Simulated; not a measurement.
`BB(C)F` + `NC(=O)S` → `BNC(=O)S` + `CBF` at 500 K and 1 bar (cleavage of the B–B bond).

Computed with an electronic-structure code on PBE0-D4/def2-TZVP structures; ΔE is electronic, products minus reactants. CCSD(T)/CBS is the MP2 limit (def2-TZVPP, def2-QZVPP) plus CCSD(T) − MP2 in def2-TZVPP, frozen cores. This one scheme is used for every species. Each species was taken in one conformer, which may not be the lowest.

```tsv
species	CCSD(T)/CBS energy (Eh)	H − E (kJ/mol)	S (J/(mol·K))
`BB(C)F`	-190.46407	203.2	369.8
`NC(=O)S`	-567.51398	153.0	341.4
`BNC(=O)S`	-592.93396	193.1	375.4
`CBF`	-165.10297	162.8	311.9
```

H − E and S are ideal-gas, rigid-rotor, harmonic terms from PBE0-D4/def2-TZVP, for one conformer and one mirror image of each species. 1 Eh = 2625.50 kJ/mol, R = 8.31446 J/(mol·K).

Question: By hand: ΔE, ΔH, ΔS and ΔG.

Answer: ΔE = (-592.93396) + (-165.10297) − (-190.46407) − (-567.51398) = -0.05888 Eh = -154.6 kJ/mol. Δ(H − E) = 193.1 + 162.8 − 203.2 − 153.0 = -0.3, so ΔH = -154.9 kJ/mol. ΔS = 375.4 + 311.9 − 369.8 − 341.4 = -23.9 J/(mol·K). ΔG = -154.9 − 500 × (-23.9)/1000 = -143.0 kJ/mol.

Question: By hand: the equilibrium constant, and the temperature at which ΔG would vanish if ΔH and ΔS stayed fixed.

Answer: log₁₀ K = −ΔG/(RT ln 10) = 14.9. ΔG = 0 at ΔH/ΔS = 6481 K, far beyond where these terms or the molecules hold.

ΔH outweighs TΔS. A doubt of 5 kJ/mol in ΔE shifts log₁₀ K by 0.5 here. Other conformers and mirror images would add mixing entropy, several J/(mol·K) or more a flexible species. Modes under 60 cm⁻¹, often nearly free rotors, make the harmonic entropy too high. These are equilibria of isolated gas molecules and say nothing of rates. Largest T1 diagnostic: 0.016 (customary marks: 0.02 for closed shells, 0.045 for open ones).

Wall times of runs on species here (7 to 9 atoms): PBE0-D4/def2-TZVPP single point (4 runs), 1.7 to 2.2 s each; MP2/def2-QZVPP single point (3 runs), 11 to 16 s each; PBE0-D4/def2-TZVP relaxation (4 runs), 18 to 24 s each; PBE0-D4/def2-TZVP vibrational analysis (4 runs), 48 s to 1.7 min each. They ran on 2 threads of various AMD EPYC, Arm Neoverse and Intel Xeon processors. The hosts were shared with other jobs. The program was a development build.
